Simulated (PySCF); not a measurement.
Correlation energy of Sc⁺ (scandium, charge +1)

[Ar] 3d1 4p1, one real determinant (an excited configuration). Computed with PySCF 2.14 in ANO-RCC-VTZP (6s5p3d2f1g, 59 functions), with the spin-free X2C one-electron Hamiltonian (Gaussian nucleus). Frozen: [Ar]; 2 electrons correlated.

With two correlated electrons CCSD is exact within the correlated space (frozen core and kept virtual orbitals).

```
level  correlation energy (mhartree)
 CCSD                          -2.94
```

Diagnostics: T1 = 0.0053, D1 = 0.0077, largest double amplitude 0.086.

The real determinant used has ⟨L²⟩ near 8 against 12 for a pure F term, so it mixes terms.

Cost of the coupled-cluster step: roughly 0.6 core-seconds, for 2 correlated electrons.

The basis was made for the ground configuration and has no added diffuse functions, which can raise the energy of the promoted electron.

The reference is one real determinant that mixes LS terms of this configuration.
